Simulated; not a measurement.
Two isomers of C3H10AlN: A = `C[CH](C)[AlH][NH2]`, B = `C[CH2][AlH][CH2]N`.

Gas-phase electronic energies from the program, PBE0-D4/def2-TZVP geometries. CBS: MP2 limit from def2 TZ/QZ plus the TZ coupled-cluster correction, frozen cores. DFT in def2-TZVPP. B3LYP here is the variant with VWN-RPA as its local correlation; programs differ in this. Each species was taken in one conformer, which may not be the lowest.

Task: Which isomer does CCSD(T)/CBS put lower? Give the gap. (Best estimate.)

Result: the program gave: A, by 36.5 kcal/mol.

Task: Give E(B) − E(A) in kcal/mol with ωB97M-V, HF/def2-TZVPP, CCSD/def2-TZVPP, LDA (SPW92), CCSD(T)/def2-SVP, B3LYP, PBE0-D4. (An estimate is asked.)

Result: the program gave: ωB97M-V 35.4, HF/def2-TZVPP 36.0, CCSD/def2-TZVPP 36.4, LDA (SPW92) 34.8, CCSD(T)/def2-SVP 36.5, B3LYP 34.9, PBE0-D4 34.4. None reverses the order clearly.

Task: Does the order hold for the free energy at 298.15 K (harmonic terms from PBE0-D4)? (Estimate.)

Result: the program gave: Yes: G(B) − G(A) = +35.9 kcal/mol, for one conformer each. Modes under 60 cm⁻¹, often nearly free rotors, make the harmonic entropy too high.

Largest T1 diagnostic: 0.010.

From BLYP to BHLYP (50 % exact exchange), in def2-TZVPP and without D4, E(B) − E(A) moves by +1.4 kcal/mol. Leaving LDA and LC-ωPBE aside and taking each functional with its dispersion term where it has one, the values, not all of them listed here, spread over 2.4 kcal/mol, from PBE-D4 to B97M-V. LDA lies +1.2 kcal/mol from PBE without D4.

Wall-clock times of runs on species here (15 atoms): PBE-D4/def2-TZVPP single point (2 runs), 3.7 to 7 s each on 2 to 4 threads, plus one NVIDIA H100 GPU for one of the runs; CCSD(T)/def2-TZVPP single point (2 runs), 15 s to 16 min each on 2 to 4 threads, plus one NVIDIA H100 GPU for one of the runs. They ran on AMD EPYC 7R13 or Arm Neoverse V1. The hosts and some GPUs were shared, and the program was a development build.
